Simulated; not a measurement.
Results of a calculation; reference values are marked as such.
All-electron atom: Zn I in [Ar] 3d10 4s1.5 4p0.5 (fractional occupations, a model configuration). Level of theory: scalar-relativistic Kohn-Sham, SCAN, spin-unpolarised, spherical densities, finite nucleus; meta-GGA in the generalised Kohn-Sham scheme; Fermi nuclear charge, rms radius 3.9283 fm (a radial shooting solver on a logarithmic mesh with Libxc functionals).

Normalised radial functions P(r) = r R(r), r in bohr:

```
   r/bohr * 3d (the largest magnitude, 1.03, reaches the edge; | marks zero)
 0.002972 *
 0.003963 *
 0.005286 *
  0.00705 *
 0.009403 *
  0.01254 *
  0.01659 *
  0.02213 *
  0.02952 *
  0.03937 |*
  0.05251 |*
  0.07004 |  *
  0.09342 |     *
   0.1246 |         *
   0.1662 |                 *
   0.2216 |                          *
   0.2956 |                                      *
   0.3943 |                                                *
   0.5259 |                                                      *
   0.7014 |                                                    *
   0.9355 |                                            *
    1.248 |                                *
    1.651 |                     *
    2.202 |            *
    2.937 |     *
    3.917 |  *
    5.224 |*
    6.968 *
    9.294 *
     12.4 *
```

3d: eigenvalue -11.590 eV, 0 radial nodes, <r> = 0.905 bohr, 90 % of the charge inside 1.59 bohr.

The run behind this needed 0.12 s of wall time on one thread (processor not recorded).
